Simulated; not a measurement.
Reactions of CH₆GaNS, SMILES `[CH3][Ga]([NH2])[SH]`.

Calculated with an electronic-structure code (gas phase, PBE0-D4/def2-TZVP geometries, no zero-point term in ΔE). CCSD(T)/CBS adds triple-zeta CCSD(T) − MP2 to the extrapolated MP2 energy (def2 sets, frozen cores). This one scheme is used for every species. For Br, Ga outer-core shells are correlated without core-valence functions, which leaves a few kJ/mol of doubt a bond. Scalar relativity is left out up to krypton. Each species was taken in one conformer, which may not be the lowest.

**Question.** Order these by ΔE at CCSD(T)/CBS, lowest first. (An estimate is asked.)
A. `[CH3][Ga]([NH2])[SH]` + `CS[SiH3]` → `[CH3][GaH][NH2]` + `[SiH3]SCS`
B. `[CH3][Ga]([NH2])[SH]` + `NC(=O)C=O` → `[NH2][Ga]([NH2])[SH]` + `CC(=O)C=O`
C. `[CH3][Ga]([NH2])[SH]` + `CB(C)C[SiH3]` → `[CH3][Ga]([SiH3])[SH]` + `CB(C)CN`
D. `[CH3][Ga]([NH2])[SH]` + `C=C(Br)OC` → `[CH3][Ga]([SH])[Br]` + `C=C(N)OC`
E. `[CH3][Ga]([NH2])[SH]` + `CO[Si](F)(Cl)Cl` → `C[O][Ga]([CH3])[SH]` + `N[Si](F)(Cl)Cl`
F. `[CH3][Ga]([NH2])[SH]` + `FBS` → `[CH3][Ga]([F])[SH]` + `NBS`
G. `[CH3][Ga]([NH2])[SH]` + `C[SiH](F)CF` → `[CH3][Ga]([NH2])[CH2]F` + `C[SiH](F)S`

**Answer.** D (-29.2 kcal/mol), F (-8.5 kcal/mol), B (+3.5 kcal/mol), E (+6.4 kcal/mol), G (+9.1 kcal/mol), C (+29.5 kcal/mol), A (+35.0 kcal/mol).

Largest T1 diagnostic: 0.016, for `NC(=O)C=O`.

Wall times of runs on species here: PBE0-D4/def2-TZVP vibrational analysis (18 runs), 15 s to 4.9 min each. They ran on 2 to 4 threads of various AMD EPYC, Arm Neoverse and Intel Xeon processors (where recorded), plus one NVIDIA H100 GPU for 2 of the runs. Some shared hosts and GPUs; development build.
